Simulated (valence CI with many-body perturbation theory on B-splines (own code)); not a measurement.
**Rn³⁷⁺: one-electron terms**

Level of theory: relativistic CI+MBPT: three valence electrons over a frozen Dirac-Fock core [Kr] 4d10, radial functions for each j: 8 s, 8 p, 9 d, 9 f, 6 g, 3 h, 2 i, with the one-electron correlation potential Σ1 (screened to all orders), the two-electron term Σ2, the three-electron term Σ3, Breit, model QED; selected single and double excitations, second order for the rest, scaled by the run's own slope (own B-spline code, finite nucleus).

No measured spectrum was set against this ion. As an estimate, large intervals hold to a few tenths of a per cent, small ones and those within an open d or f shell to about a per cent. Core correlation moves these levels by up to 7500 cm⁻¹, and in measured spectra 5 to 20 % of such shifts remained as error; rates that hang on mixing are uncertain with them. The list stops below the first excitations out of the core. Only levels of the ground parity were solved; by the run's estimate the other parity begins above the list, which can be wrong where configurations are misplaced.

These are the spectroscopic orbitals of the CI (the correlating ones are not listed), shaped by the core and the other valence electrons. h is the expectation value of the core's Dirac-Fock operator, without the valence repulsion; Σ1 is computed up to l = 3 at one energy for each symmetry, that of its lowest orbital but kept below the first core excitation, so for empty shells it is not the orbital's own correlation shift; Breit and QED include the response of the core.

```csv
Orbital,h (hartree),Σ1 (cm⁻¹),Breit (cm⁻¹),QED (cm⁻¹),⟨r⟩ (bohr)
5s1/2,-50.529,-21477,8042,6370,0.6152
6s1/2,-32.02,-7225,3865,3092,0.9719
7s1/2,-22.176,-3590,2198,1792,1.401
5p1/2,-48.169,-20173,12157,464,0.6263
6p1/2,-30.797,-7280,6214,242,0.9866
7p1/2,-21.453,-3659,3543,142,1.426
5p3/2,-45.531,-16231,6484,884,0.6652
6p3/2,-29.455,-6369,3400,467,1.033
7p3/2,-20.671,-3301,2217,275,1.481
5d3/2,-41.835,-15909,4826,-349,0.6781
6d3/2,-27.496,-6573,2633,-183,1.061
7d3/2,-19.507,-3489,1575,-108,1.525
5d5/2,-41.294,-15058,3072,-93.4,0.6881
6d5/2,-27.212,-6279,1658,-46.3,1.073
7d5/2,-19.338,-3344,1008,-26.3,1.539
4f5/2,-62.638,-32759,2839,-1051,0.3373
5f5/2,-36.987,-15191,1395,-321,0.6888
4f7/2,-62.257,-31815,-136,-756,0.3407
5f7/2,-36.841,-14846,300,-219,0.6922
5g7/2,-33.21,,-175,-113,0.6668
5g9/2,-33.176,,-536,-79.0,0.6681
```

Among the shells of the start configuration 4f3, Σ1 is largest in size for 4f5/2, where it is 0.24 % of h.

Lowest root of each symmetry, sizes in configuration state functions:

```
   J  Parity  Roots  Reference  Variational  Second order  Change by selected CI (cm⁻¹)  Change by second order (cm⁻¹)
 1/2     odd      2         26         3453          1289                         -5056                             -1
 3/2     odd      6         49         6835          1925                         -4308                             -1
 5/2     odd      7         62         9082          8069                         -4751                             -1
 7/2     odd      7         64         9878          9161                         -3694                             -2
 9/2     odd      7         55         9606          2621                         -2715                             -1
11/2     odd      5         42         8254          2455                         -2380                             -1
13/2     odd      3         26         6408          2125                         -2685                             -1
15/2     odd      3         16         4984          1252                         -2977                             -1
17/2     odd      1          6         2910          1248                         -3502                             -1
```

Cost: the calculation behind this took 80 s of wall time on one thread of Intel Xeon at 2.3 GHz. The host was shared with other jobs.
